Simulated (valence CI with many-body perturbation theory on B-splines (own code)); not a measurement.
Values are calculated unless marked as measured or tabulated.
**From CI to CI+MBPT in Pa²⁸⁺**

Method: relativistic CI+MBPT: three valence electrons over a frozen Dirac-Fock core [Kr] 4d10 4f14, radial functions for each j: 11 s, 11 p, 9 d, 7 f, 5 g, 2 h, 1 i, with the one-electron correlation potential Σ1, the two-electron term Σ2, the three-electron term Σ3, Breit, model QED; selected CI, second order for the rest (own B-spline code, finite nucleus).

No measured spectrum was set against this ion. As an estimate, large intervals hold to a few tenths of a per cent, small ones and those within an open d or f shell to about a per cent. The list stops below the first excitations out of the core.

Each rung adds one term. CI alone is the Dirac-Coulomb CI over the frozen core; QED comes last and gives the full result, which names the levels. Energies are above (5s^2 5p1/2) J=1/2 on the same rung, in cm⁻¹.

Levels are named by their leading jj configuration (3d3/2^4 stands for four electrons in 3d with j = 3/2), which in mixed levels can hold well under half, so a name can repeat and another be missing. Letters in brackets count levels of one name in rising energy.

```json
{"Level": "(5s 5p1/2^2) J=1/2", "CI alone": "520912", "+ Σ1": "521396", "+ Σ2": "523375", "+ Σ3": "523384", "+ Breit": "527277", "Full": "521765"}
{"Level": "(5s^2 5p3/2) J=3/2", "CI alone": "527948", "+ Σ1": "533208", "+ Σ2": "535160", "+ Σ3": "535184", "+ Breit": "529484", "Full": "529781"}
{"Level": "(5s 5p1/2 5p3/2) J=3/2 [a]", "CI alone": "980588", "+ Σ1": "986174", "+ Σ2": "995081", "+ Σ3": "995193", "+ Breit": "993432", "Full": "988236"}
{"Level": "(5s 5p1/2 5p3/2) J=5/2", "CI alone": "1024630", "+ Σ1": "1030320", "+ Σ2": "1036120", "+ Σ3": "1036190", "+ Breit": "1034240", "Full": "1029080"}
{"Level": "(5s 5p1/2 5p3/2) J=3/2 [b]", "CI alone": "1084180", "+ Σ1": "1090000", "+ Σ2": "1089790", "+ Σ3": "1089800", "+ Breit": "1087830", "Full": "1082750"}
{"Level": "(5s 5p1/2 5p3/2) J=1/2", "CI alone": "1096460", "+ Σ1": "1102160", "+ Σ2": "1097140", "+ Σ3": "1097150", "+ Breit": "1095400", "Full": "1090220"}
```

(1) How does the ionisation energy move along the ladder, and which term matters most?

Answers

(1) CI alone 900.96, + Σ1 903.94, + Σ2 904.25, + Σ3 904.22, + Breit 902.83, + QED 902.78 eV. The largest step is Σ1, 2.98 eV. NIST lists 920 ± 50 eV (theoretical).

Timing: the run behind this took 82 s of wall time on one thread of Arm Neoverse V1. The host was shared, so the time is rough.
